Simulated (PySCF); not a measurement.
29Si chemical shifts

- shieldings: GIAO PBE0/pcSseg-1
- geometry: GFN2-xTB
- run in PySCF
- averaged over atoms made equivalent by symmetry, fast rotation or ring inversion, in vacuum, non-relativistic, single conformer

Shieldings were converted by a linear fit to measured shifts: 29Si (scatter 8.9 ppm rms, 25.8 ppm with the 6 outliers that the fit left out vs TMS, solution or neat liquid). Occasional misses reach two or three times the rms, and more in compound classes unlike the fitted ones.

Give the 29Si shifts of `C=CC[C@@H]1C[SiH2]O[Si@@H]1Cl`, `O=C(Cl)c1ccc([SiH3])o1`, `OCCC1=C(CCl)[SiH2][SiH2]1`, `CO[SiH2]O/C=C/[SiH2]N`, `C=C(C)[Si@@H]1CC[Si@H](P)N1`, `[SiH3][C@@H]1CC[P@H]1=S`, `CC(=O)N(C)[SiH2]O[SiH3]`.

Answers


| compound | environment | δ (ppm) |
| --- | --- | --- |
| [CH2:1]=[CH:2][CH2:3][C@@H:4]1[CH2:5][SiH2:6][O:7][Si@@H:8]1[Cl:9] | Si8: silicon bonded to C, Cl, O, H, in a 5-membered ring | 0.4 |
| [CH2:1]=[CH:2][CH2:3][C@@H:4]1[CH2:5][SiH2:6][O:7][Si@@H:8]1[Cl:9] | Si6: silicon bonded to C, O, 2 H, in a 5-membered ring | -10.9 |
| O=C(Cl)c1ccc([SiH3])o1 | silicon bonded to C, 3 H | -76.2 |
| [OH:1][CH2:2][CH2:3][C:4]1=[C:5]([CH2:6][Cl:7])[SiH2:8][SiH2:9]1 | Si8: silicon bonded to C, Si, 2 H, in a 4-membered ring | -62.5 |
| [OH:1][CH2:2][CH2:3][C:4]1=[C:5]([CH2:6][Cl:7])[SiH2:8][SiH2:9]1 | Si9: silicon bonded to C, Si, 2 H, in a 4-membered ring | -63.0 |
| [CH3:1][O:2][SiH2:3][O:4]/[CH:5]=[CH:6]/[SiH2:7][NH2:8] | Si3: silicon bonded to 2 O, 2 H | -39.3 |
| [CH3:1][O:2][SiH2:3][O:4]/[CH:5]=[CH:6]/[SiH2:7][NH2:8] | Si7: silicon bonded to C, N, 2 H | -41.8 |
| [CH2:1]=[C:2]([CH3:3])[Si@@H:4]1[CH2:5][CH2:6][Si@H:7]([PH2:8])[NH:9]1 | Si7: silicon bonded to C, N, P, H, in a 5-membered ring | -5.9 |
| [CH2:1]=[C:2]([CH3:3])[Si@@H:4]1[CH2:5][CH2:6][Si@H:7]([PH2:8])[NH:9]1 | Si4: silicon bonded to 2 C, N, H, in a 5-membered ring | -12.2 |
| [SiH3][C@@H]1CC[P@H]1=S | silicon bonded to C, 3 H | -64.4 |
| [CH3:1][C:2](=[O:3])[N:4]([CH3:5])[SiH2:6][O:7][SiH3:8] | Si8: silicon bonded to O, 3 H | -44.0 |
| [CH3:1][C:2](=[O:3])[N:4]([CH3:5])[SiH2:6][O:7][SiH3:8] | Si6: silicon bonded to N, O, 2 H | -54.3 |

Time and hardware: 7 timed runs behind this (PBE0/pcSseg-1 NMR shielding; inputs of 14 to 23 atoms) took 37 s to 1.9 min of wall time each (median 61 s), on one thread of various Arm Neoverse and Intel Xeon processors (where recorded). Some hosts were shared with other jobs.
